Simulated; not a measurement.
Neutral livermorium, configuration [Rn] 5f14 6d10 7s2 7p3 6f1 (a chosen configuration; the ground configuration is not known). All-electron calculation, non-relativistic Kohn-Sham, PBE, spin-polarised, spherical densities, point nucleus; open shells are filled with parallel spins first (spin-orbit coupling, left out, can overturn this in heavy ions); relativity is left out, which matters for an element this heavy. Program: a radial shooting solver on a logarithmic mesh with Libxc functionals.

X-ray form factor f0, the Fourier transform of the density (f0(0) = 116):

sin(theta)/lambda (1/angstrom)  f0 (electrons)
0.05                                   113.371
0.1                                    109.285
0.15                                   103.941
0.2                                     98.383
0.25                                    93.012
0.3                                     87.909
0.4                                     78.556
0.5                                     70.512
0.6                                     63.801
0.8                                     53.285
1                                       45.174
1.25                                    37.626
1.5                                     32.347
2                                       24.749

The calculation behind this needed 0.4 s of wall time on one thread (processor not recorded).
